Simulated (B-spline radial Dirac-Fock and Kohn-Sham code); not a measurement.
## Subshell photoionisation cross sections of Hs⁷⁺ against photon energy

System: hassium as Hs⁷⁺, configuration [Rn] 5f14 6d1 (predicted ground configuration).

Input file task.json (cfg lists n, l and occupation; rrms is the nuclear radius in fm):

```json
{"items": [{
  "Z": 108,
  "q": 7,
  "cfg": [[1, 0, 2], [2, 0, 2], [2, 1, 6], [3, 0, 2], [3, 1, 6], [3, 2, 10], [4, 0, 2], [4, 1, 6], [4, 2, 10], [4, 3, 14], [5, 0, 2], [5, 1, 6], [5, 2, 10], [5, 3, 14], [6, 0, 2], [6, 1, 6], [6, 2, 1]],
  "A": 269,
  "rrms": 5.9666,
  "do": ["binding", "quiet", "photo"],
  "hv": [38.8, 51.2, 60, 80, 234.0, 249.0, 300, 450.0, 800, 1000, 1770.0, 5414.7, 6000, 8047.8, 41800.0, 121000.0]
}]}
```

Launch: `python xray_run.py task.json out`

The computed values come from a radial finite-basis atomic code: independent-particle photoionisation in a Dirac-Hartree-Slater potential with a Latter tail, all multipoles, thresholds from Dirac-Fock ΔSCF. Values are in kb; a dash marks an energy below the computed threshold. Values for outer subshells far above threshold carry numerical ripple of a few per cent.

```tsv
hν (eV)	4f5/2	5d3/2	6s	6p3/2	6d5/2
234	–	–	61.2	117	6.73
249	–	–	53.9	107	6.16
300	–	–	37.7	84.5	5.14
450	–	91.4	19.0	52.1	4.06
800	–	89.1	8.25	24.9	2.90
1000	1500	79.4	5.94	18.4	2.26
1770	436	43.1	2.58	7.99	1.04
5414.7	15.0	5.57	0.441	1.16	0.114
6000	10.5	4.42	0.371	0.962	0.0898
8047.8	3.67	2.18	0.221	0.537	0.0429
41800	0.00465	0.0170	0.0102	0.0114	0.000279
121000	4.55e-05	0.000440	0.000996	0.000580	6.20e-06
```

At 121000 eV the multipoles beyond E1 give 75.3 % of 4f5/2, 55.1 % of 5d3/2, 8.2 % of 6s, 34.9 % of 6p3/2, 58.4 % of 6d5/2.
